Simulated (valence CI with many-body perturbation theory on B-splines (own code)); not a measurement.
**Energy levels of Cf XVII**

Calculated by valence CI with perturbative core correlation (CI+MBPT): four valence electrons over a frozen Dirac-Fock core [Xe] 4f14 5d10, radial functions for each j: 7 s, 7 p, 7 d, 7 f, 4 g, 2 h, with the one-electron correlation potential Σ1 (screened to all orders), the two-electron term Σ2, the three-electron term Σ3, Breit, model QED; selected single and double excitations, second order for the rest, scaled by the run's own slope (own B-spline code, finite nucleus).

No measured spectrum was set against this ion. As an estimate, terms of the open shell hold to a few per cent of their energy, and close levels can change places; configurations with another count of f electrons can be misplaced by thousands of cm⁻¹. Among the levels kept, up to 270 cm⁻¹ of a level comes from second order outside the variational space, and about a tenth of that is noise between levels of different J, which matters for small intervals.

Levels 136 to 180 of 217, with energies above the lowest level, (5f5/2 6s^2 6p1/2) J=3. "Leading %" is the weight of the configuration and term that name the level; weights of strongly mixed levels are sums over their largest components and can fall short. In the jj column 3d3/2^4 stands for four electrons in 3d with j = 3/2.

| No. | Configuration | Term | J | E (cm⁻¹) | Leading % | g | Second component | Leading jj |
| --- | --- | --- | --- | --- | --- | --- | --- | --- |
| 136 | 5f3.6s | 3D° | 1 | 310750 | 50 | 1.014 | 22 % 5f3.6s 3S° | 5f5/2 5f7/2^2 6s (62 %) |
| 137 | 5f3.6s | 3D° | 3 | 310880 | 38 | 1.254 | 18 % 5f3.6s 5D° | 5f5/2 5f7/2^2 6s (53 %) |
| 138 | 5f3.6s | 3H° | 6 | 311750 | 28 | 1.076 | 24 % 5f3.6s 1I° | 5f5/2 5f7/2^2 6s (45 %) |
| 139 | 5f3.6s | 1K° | 7 | 312460 | 47 | 1.019 | 24 % 5f3.6s 3I° | 5f7/2^3 6s (80 %) |
| 140 | 5f3.6s | 1L° | 8 | 313950 | 88 | 1.010 | 7 % 5f3.6s 3K° | 5f5/2 5f7/2^2 6s (82 %) |
| 141 | 5f2.6s.6p | 3P° | 1 | 314310 | 21 | 1.251 | 20 % 5f3.6s 3D° | 5f7/2^2 6s 6p1/2 (48 %) |
| 142 | 5f3.6s | 3F° | 4 | 316350 | 34 | 1.084 | 34 % 5f3.6s 1G° | 5f7/2^3 6s (79 %) |
| 143 | 5f3.6s | 3D° | 3 | 317110 | 50 | 1.194 | 27 % 5f3.6s 3F° | 5f5/2 5f7/2^2 6s (61 %) |
| 144 | 5f3.6s | 1I° | 6 | 318680 | 54 | 1.076 | 35 % 5f3.6s 3H° | 5f5/2 5f7/2^2 6s (47 %) |
| 145 | 5f3.6s | 3D° | 2 | 318940 | 48 | 1.022 | 24 % 5f3.6s 3F° | 5f5/2 5f7/2^2 6s (56 %) |
| 146 | 5f3.6s | 1D° | 2 | 319470 | 48 | 1.112 | 15 % 5f3.6s 3D° | 5f7/2^3 6s (63 %) |
| 147 | 5f3.6s | 3F° | 4 | 320390 | 80 | 1.222 | 11 % 5f3.6s 3G° | 5f5/2 5f7/2^2 6s (60 %) |
| 148 | 5f3.6s | 3D° | 1 | 323060 | 44 | 0.910 | 32 % 5f3.6s 1P° | 5f7/2^3 6s (68 %) |
| 149 | 5f3.6s | 3G° | 5 | 323450 | 79 | 1.166 | 15 % 5f3.6s 3H° | 5f5/2 5f7/2^2 6s (63 %) |
| 150 | 5f3.6s | 3G° | 4 | 323690 | 81 | 1.058 | 7 % 5f3.6s 3F° | 5f5/2 5f7/2^2 6s (55 %) |
| 151 | 5f2.6s.6p | 3P° | 0 | 323930 | 75 |  | 12 % 5f3.6s 3P° | 5f7/2^2 6s 6p1/2 (78 %) |
| 152 | 5f3.6s | 3G° | 3 | 325250 | 78 | 0.827 | 8 % 5f3.6s 3F° | 5f5/2 5f7/2^2 6s (47 %) |
| 153 | 5f3.6s | 3D° | 3 | 326590 | 65 | 1.232 | 20 % 5f3.6s 3F° | 5f7/2^3 6s (46 %) |
| 154 | 5f3.6s | 1H° | 5 | 327140 | 51 | 1.070 | 38 % 5f3.6s 3G° | 5f7/2^3 6s (62 %) |
| 155 | 5f3.6s | 1F° | 3 | 331720 | 67 | 1.041 | 11 % 5f3.6s 3D° | 5f5/2 5f7/2^2 6s (49 %) |
| 156 | 5f3.6s | 1D° | 2 | 334070 | 51 | 1.011 | 29 % 5f3.6s 3D° | 5f7/2^3 6s (63 %) |
| 157 | 5f3.6s | 1G° | 4 | 335060 | 82 | 1.028 | 10 % 5f3.6s 3F° | 5f5/2 5f7/2^2 6s (59 %) |
| 158 | 5f2.6s.6p | 3P° | 1 | 339060 | 57 | 1.306 | 17 % 5f2.6s.6p 1P° | 5f7/2^2 6s 6p1/2 (80 %) |
| 159 | 5f3.6s | 3F° | 4 | 357440 | 78 | 1.215 | 11 % 5f3.6s 1G° | 5f7/2^3 6s (57 %) |
| 160 | 5f3.6s | 3F° | 2 | 357740 | 95 | 0.679 |  | 5f5/2 5f7/2^2 6s (76 %) |
| 161 | 5f3.6s | 3F° | 3 | 358070 | 82 | 1.069 | 8 % 5f3.6s 1F° | 5f5/2 5f7/2^2 6s (47 %) |
| 162 | 5f3.6s | 1F° | 3 | 369270 | 89 | 1.003 |  | 5f5/2 5f7/2^2 6s (46 %) |
| 163 | 5f.6s.6p2 | 5G° | 3 | 416350 | 43 | 1.032 | 13 % 5f.6s.6p2 5D° | 5f5/2 6s 6p1/2 6p3/2 (92 %) |
| 164 | 5f.6s.6p2 | 5F° | 2 | 418830 | 26 | 0.935 | 25 % 5f.6s.6p2 5G° | 5f5/2 6s 6p1/2 6p3/2 (90 %) |
| 165 | 5f.6s.6p2 | 5G° | 4 | 423110 | 37 | 1.109 | 12 % 5f2.6s.6p 5H° | 5f5/2 6s 6p1/2 6p3/2 (49 %) |
| 166 | 5f.6s.6p2 | 5F° | 1 | 423260 | 56 | 0.497 | 14 % 5f.6s.6p2 5D° | 5f5/2 6s 6p1/2 6p3/2 (85 %) |
| 167 | 5f2.6s.6p | 5H° | 4 | 425610 | 25 | 0.997 | 17 % 5f.6s.6p2 5G° | 5f5/2^2 6s 6p3/2 (60 %) |
| 168 | 5f2.6s.6p | 5G° | 3 | 426940 | 36 | 0.809 | 28 % 5f2.6s.6p 5H° | 5f5/2^2 6s 6p3/2 (88 %) |
| 169 | 5f2.6s.6p | 5H° | 5 | 427640 | 38 | 1.056 | 21 % 5f2.6s.6p 5I° | 5f5/2^2 6s 6p3/2 (79 %) |
| 170 | 5f2.6s.6p | 5D° | 0 | 427820 | 57 |  | 18 % 5f2.6s.6p 3P° | 5f5/2^2 6s 6p3/2 (73 %) |
| 171 | 5f2.6s.6p | 5D° | 1 | 431750 | 33 | 0.803 | 18 % 5f.6s.6p2 5F° | 5f5/2^2 6s 6p3/2 (58 %) |
| 172 | 5f2.6s.6p | 5G° | 2 | 432150 | 74 | 0.467 | 12 % 5f2.6s.6p 3F° | 5f5/2^2 6s 6p3/2 (87 %) |
| 173 | 5f.6s.6p2 | 3G° | 4 | 433640 | 20 | 1.164 | 11 % 5f2.6s.6p 3F° | 5f5/2 6s 6p1/2 6p3/2 (52 %) |
| 174 | 5f2.6s.6p | 5I° | 6 | 434250 | 33 | 1.147 | 31 % 5f2.6s.6p 5H° | 5f5/2^2 6s 6p3/2 (56 %) |
| 175 | 5f2.6s.6p | 5F° | 2 | 434960 | 28 | 1.119 | 21 % 5f2.6s.6p 5D° | 5f5/2^2 6s 6p3/2 (60 %) |
| 176 | 5f2.6s.6p | 5F° | 3 | 436690 | 20 | 1.129 | 16 % 5f.6s.6p2 3G° | 5f5/2 6s 6p1/2 6p3/2 (40 %) |
| 177 | 5f.6s.6p2 | 5G° | 5 | 437050 | 48 | 1.228 | 16 % 5f.6s.6p2 3H° | 5f7/2 6s 6p1/2 6p3/2 (53 %) |
| 178 | 6s2.6p2 | 3P | 2 | 437390 | 62 | 1.313 | 37 % 6s2.6p2 1D | 6s^2 6p3/2^2 (98 %) |
| 179 | 5f2.6s.6p | 5G° | 6 | 442670 | 31 | 1.222 | 28 % 5f2.6s.6p 3H° | 5f5/2 5f7/2 6s 6p3/2 (74 %) |
| 180 | 5f.6s.6p2 | 5F° | 3 | 443120 | 25 | 1.082 | 23 % 5f.6s.6p2 3F° | 5f7/2 6s 6p1/2 6p3/2 (49 %) |

Where two levels of one J and parity lie close, their mixing, g and order are uncertain.

Run time: the run behind this needed 5.9 min on one thread of Intel Xeon at 2.3 GHz. The host was shared, so the time is rough.
